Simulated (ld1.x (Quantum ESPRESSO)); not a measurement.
**Fr: TM pseudisation with PBE, scalar-relativistic reference atom.**

```json
{
 "Element": "francium (Fr)",
 "Generator": "ld1.x (Quantum ESPRESSO) 7.5",
 "Type": "norm-conserving Troullier–Martins (Kleinman–Bylander form)",
 "Functional": "PBE",
 "Relativity": "scalar-relativistic",
 "Frozen core": "[Xe] 4f14 5d10",
 "Valence charge": "9",
 "Reference configuration": "6s2 6p6 7s1 7p0",
 "Partial waves": "6s (bound): rc 2.85 bohr; 6p (bound): rc 2.70 bohr; 6d channel at 0.2 Ry: rc 2.60 bohr",
 "Local potential": "all-electron potential smoothed inside 2.10 bohr (lloc = -2)",
 "Core correction": "a·sin(br)/r model core inside 2.10 bohr"
}
```

Occupied shells without a wave of their own: 7s. They enter only through the test configuration that unscreens the potential, and ld1.x also counts them in the model core charge.

Poles of the logarithmic derivatives, all-electron (AE) and pseudo (PS). s: poles at -1.9, 3.6 (AE) and -1.9, 1.5 (PS) Ry. p: poles at -0.4 (AE) and -0.4, 3.9 (PS) Ry. d: poles at 1.7 (AE) and 1.6 (PS) Ry. Test radius 3.09 bohr.

- Cutoffs needed: 15 Ry and 30 Ry (the cutoffs (Ry, on a coarse ladder) from which the occupation-weighted sum of valence levels, in a spherical-Bessel basis at the reference potential, stays within 10 and 1 mRy of its value at 400 Ry)
- Ghost test: no extra level below or beside the all-electron valence levels (s, p, d, f tested) (spherical-Bessel basis up to 400 Ry, 20 bohr box)
- Largest excitation error: -488 meV (all-electron minus pseudo) for 6s2 6p6 7s0 7p0, out of 5 test configurations

ld1.x takes every shell without a wave as core, so the model core holds the 7s electrons as well and exchange and correlation see them twice. This cancels in the reference configuration, but the file is broken for other ones, and its errors say nothing about a proper core correction.

Run time: the run behind this took 2.3 s of wall time on one thread (processor not recorded).
